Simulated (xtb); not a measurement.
ClCrO2, charge +1, singlet, at a GFN2-xTB geometry (such geometries of metal compounds can be far from the true shape) (the multiplicity is a formal guess). Base run: GFN2-xTB in xtb.

Geometry (Å):
```xyz
4

Cr     0.3055    -0.0173     0.3944
O      1.4990    -0.6885    -0.3248
O     -0.5428    -0.9927     1.2435
Cl    -0.8813     0.8156    -0.9892
```
Charge +1, spin multiplicity 1.
All else is at xtb's defaults.
Base energy -14.12632 Eh.

Variants of this job, named by their change:

```json
[
 {"change": "base", "ΔE vs base (eV)": "0.00", "SCF cycles": "61"},
 {"change": "charge = 3; multiplicity = 1", "ΔE vs base (eV)": "54.57", "SCF cycles": "80"},
 {"change": "charge = 1; multiplicity = 3", "ΔE vs base (eV)": "1.05", "SCF cycles": "28"},
 {"change": "charge = 0; multiplicity = 2", "ΔE vs base (eV)": "-15.49", "SCF cycles": "23"},
 {"change": "charge = 2; multiplicity = 4", "ΔE vs base (eV)": "25.10", "SCF cycles": "38"},
 {"change": "charge = 1; multiplicity = 5", "ΔE vs base (eV)": "4.30", "SCF cycles": "35"},
 {"change": "charge = 2; multiplicity = 2", "ΔE vs base (eV)": "23.54", "SCF cycles": "62"}
]
```

All states are at the same geometry, so the differences are vertical. In GFN-xTB differences between charges lack an empirical shift and aren't ionisation energies, and spin states lack spin polarisation.
